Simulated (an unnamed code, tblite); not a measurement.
Cost and result up the ladder for Cu(CO)(NH2) (CH₂CuNO) (6 atoms). Charge 0, multiplicity 1. Geometry: B3LYP-D4/def2-SVP.

Cartesian coordinates in Å:
```
Cu -0.199 -0.050 0.225
C -1.700 -0.166 1.218
O -2.673 -0.221 1.806
N 1.295 0.068 -0.767
H 1.513 -0.581 -1.520
H 1.763 0.950 -0.963
```

The unnamed code on 4 threads of Arm Neoverse V2 on a shared host; xTB runs through tblite. Times are rough, summed over both states, and most runs start from the orbitals of an earlier one. PBE0-D4/def2-TZVP serves as the yardstick here, not as an exact answer. The other state is a triplet.

The xTB rows come from tblite.

xTB has no spin-polarisation term.

```
                         level  functions  wall time  vertical triplet (eV)  difference from PBE0-D4/def2-TZVP (eV)
                      GFN1-xTB         25          -                   2.65                                   -0.24
                      GFN2-xTB         23          -                   2.80                                   -0.09
PBE-D4/def2-TZVP (with forces)        150      6.2 s                   3.06                                    0.18
             PBE0-D4/def2-TZVP        150      8.6 s                   2.89                                    0.00
           r2SCAN-D4/def2-TZVP        150       15 s                   2.91                                    0.03
```
